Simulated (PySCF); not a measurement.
Predicted microwave data (CAM-B3LYP/def2-SVPD in PySCF (dipole) on a GFN2-xTB geometry, gas phase) for one isomer of C6H9NSi:

```
Rotational constants : A = 5359, B = 650.5, C = 590.2 MHz
Dipole components    : |μa| = 1.49 D, |μb| = 0.48 D, |μc| = 0.00 D
Inertial defect      : -14.89 u·Å²
κ                    : -0.97
```

Problem. Which structure is it? (One computed conformer of each.)
A. `[SiH3:1][NH:2][c:3]1[cH:4][cH:5][cH:6][cH:7][cH:8]1` with Si1–N2–C3–C4 180°
B. `[CH2:1]=[C:2]([C:3]#[N:4])[C@@H:5]1[SiH2:6][C@@H:7]1[CH3:8]` with C1–C2–C5–Si6 -147°
C. `[NH2:1][CH2:2][C:3]#[C:4][C:5]1=[CH:6][CH2:7][SiH2:8]1` with H–N1–C2–C3 -59° and 59°
D. `[N:1]#[C:2][CH2:3][C@@H:4]1[CH:5]=[CH:6][CH2:7][SiH2:8]1` with C2–C3–C4–C5 -64°
E. `[NH2:1][SiH2:2][C:3]1=[CH:4][C@@H:5]2[CH:6]=[CH:7][C@H:8]12` with H–N1–Si2–C3 -45° and 178°, N1–Si2–C3–C4 -5°

Solution. C. It is NCC#CC1=CC[SiH2]1, a near-prolate asymmetric top, point group Cs. The candidates at the same level (rigid rotor, commonest isotopes):

| SMILES | A (MHz) | B (MHz) | C (MHz) | μa (D) | μb (D) | μc (D) | Δ (u·Å²) | point group | rotor |
| --- | --- | --- | --- | --- | --- | --- | --- | --- | --- |
| N[SiH2]C1=C[C@@H]2C=C[C@H]12 | 4501 | 1053 | 949.7 | 0.43 | 0.69 | 0.45 | -59.92 | C1 | near-prolate asymmetric top |
| N#CC[C@@H]1C=CC[SiH2]1 | 3749 | 1065 | 878.7 | 4.11 | 1.33 | 0.74 | -34.21 | C1 | asymmetric top |
| C=C(C#N)[C@@H]1[SiH2][C@@H]1C | 2244 | 1374 | 1268 | 1.91 | 3.03 | 1.07 | -194.55 | C1 | asymmetric top |
| [SiH3]Nc1ccccc1 | 4813 | 1012 | 844.1 | 0.74 | 0.74 | 0.00 | -5.80 | Cs | near-prolate asymmetric top |
| NCC#CC1=CC[SiH2]1 | 5359 | 650.5 | 590.2 | 1.49 | 0.48 | 0.00 | -14.89 | Cs | near-prolate asymmetric top |

`N#CC[C@@H]1C=CC[SiH2]1` has B 64 % too high; `[SiH3]Nc1ccccc1` has B 56 % too high; `C=C(C#N)[C@@H]1[SiH2][C@@H]1C` has C 115 % too high; `N[SiH2]C1=C[C@@H]2C=C[C@H]12` has B 62 % too high. In the right answer the mirror of this Cs structure is the ab plane, so μc vanishes by symmetry (the 0.01 D computed is a residue). No structure here is proved a minimum.

Run times: 5 timed runs behind this (TDDFT CAM-B3LYP/def2-SVPD; inputs of 17 atoms) took 70 s to 2.2 min of wall time each (median 1.7 min), on one thread of Arm Neoverse V1 or Arm Neoverse V2 (where recorded). Some hosts were shared with other jobs.
